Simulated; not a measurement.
The numbers below are computed, except where a source is named.
Question: Fr57+, configuration [Ar] 3d10 4s2. Code: a radial shooting solver on a logarithmic mesh with Libxc functionals. Model: Dirac Kohn-Sham, PBE, spin-unpolarised, spherical densities, finite nucleus; Fermi nuclear charge, rms radius 5.6951 fm. Some entries of the table are withheld. Estimate them.

orbital,occ.,eigenvalue (hartree),<r> (bohr),<r^2> (bohr^2)
1s1/2,2,-3839.719,0.01480,0.0003057
2s1/2,2,-800.9173,0.06135,(1)
2p1/2,2,-776.5338,(2),0.003148
2p3/2,4,-669.0926,(3),0.004308
3s1/2,2,-282.8548,0.1569,0.02826
3p1/2,2,-272.0440,(4),0.02540
3p3/2,4,-246.5465,(5),0.03095
3d3/2,4,-229.5260,0.1409,(6)
3d5/2,6,-224.1123,0.1457,(7)
4s1/2,2,-140.0542,0.3095,0.1080
4p1/2,0,(8),0.3038,0.1049
4p3/2,0,(9),0.3261,0.1206
5s1/2,0,-83.62336,0.5142,0.2964

Answer: 
(1) 2s1/2 <r^2> (bohr^2): 0.004525
(2) 2p1/2 <r> (bohr): 0.04999
(3) 2p3/2 <r> (bohr): 0.05948
(4) 3p1/2 <r> (bohr): 0.1475
(5) 3p3/2 <r> (bohr): 0.1634
(6) 3d3/2 <r^2> (bohr^2): 0.02315
(7) 3d5/2 <r^2> (bohr^2): 0.02462
(8) 4p1/2 eigenvalue (hartree): -135.3250
(9) 4p3/2 eigenvalue (hartree): -126.4179

Time and hardware: the run behind this took 0.08 s on one thread of Arm Neoverse V2. The host was shared with other jobs.
